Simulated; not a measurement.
Reactions of `[NH2][Ge][NH2]`.

Program: an electronic-structure code. Geometries: PBE0-D4/def2-TZVP. ΔE: electronic, gas phase. CCSD(T)/CBS is the MP2 limit (def2-TZVPP, def2-QZVPP) plus CCSD(T) − MP2 in def2-TZVPP, frozen cores. This one scheme is used for every species, atoms too. DFT in def2-TZVPP. Open shells (•) are unrestricted, without spin–orbit coupling. Spin–orbit coupling would lower the free atoms: clearly for Ge. For Br, Ge outer-core shells are correlated without core-valence functions, so the limit isn't a true one: a few kJ/mol of doubt a bond, and 10 to 20 or more in all where bonds break to atoms. Scalar relativity is left out up to krypton. One conformer a species, not always the lowest.

```tsv
reaction	HF/CBS(def2) (kcal/mol)	ωB97X-V (kcal/mol)
`[NH2][Ge][NH2]` + H₂ → `[NH2][GeH]` + NH₃	5.8	9.4
`[NH2][Ge][NH2]` → Ge• + 4 H• + 2 N•	346.9	549.1
`[NH2][Ge][NH2]` + HBr → `[NH2][Ge][Br]` + NH₃	-21.1	-19.8
`[NH2][Ge][NH2]` + HCl → `[NH2][Ge][Cl]` + NH₃	-19.2	-18.1
`[NH2][Ge][NH2]` + `O[SiH3]` → `[NH2][Ge][O][SiH3]` + NH₃	-11.5	-11.0
`[NH2][Ge][NH2]` + H–F → `[NH2][Ge][F]` + NH₃	-18.3	-17.3
`[NH2][Ge][NH2]` + CH₃OH → `C[O][Ge][NH2]` + NH₃	-6.4	-7.7
`[NH2][Ge][NH2]` + H₂S → `[NH2][Ge][SH]` + NH₃	-8.9	-9.7
`[NH2][Ge][NH2]` + H₂O → `[NH2][Ge][OH]` + NH₃	-6.4	-6.5
`[NH2][Ge][NH2]` + CH₄ → `[CH3][Ge][NH2]` + NH₃	19.8	18.5
```

Q: Give the CCSD(T)/CBS values in the same order. (Best estimate.)

A: the program gave: 9.9, 547.4, -20.1, -17.9, -11.0, -14.5, -7.6, -10.7, -5.2, 17.4 kcal/mol.

Largest T1 diagnostic: 0.015, for `[NH2][GeH]`.

Wall-clock times of runs on species here (2 to 9 atoms): PBE0-D4/def2-TZVPP single point (20 runs), 0.05 to 2.8 s each; PBE0-D4/def2-TZVP vibrational analysis (20 runs), 0.15 s to 1.8 min each. They ran on 2 to 4 threads of various AMD EPYC and Arm Neoverse processors (where recorded). Some hosts were shared, so the times are rough. The program was a development build.
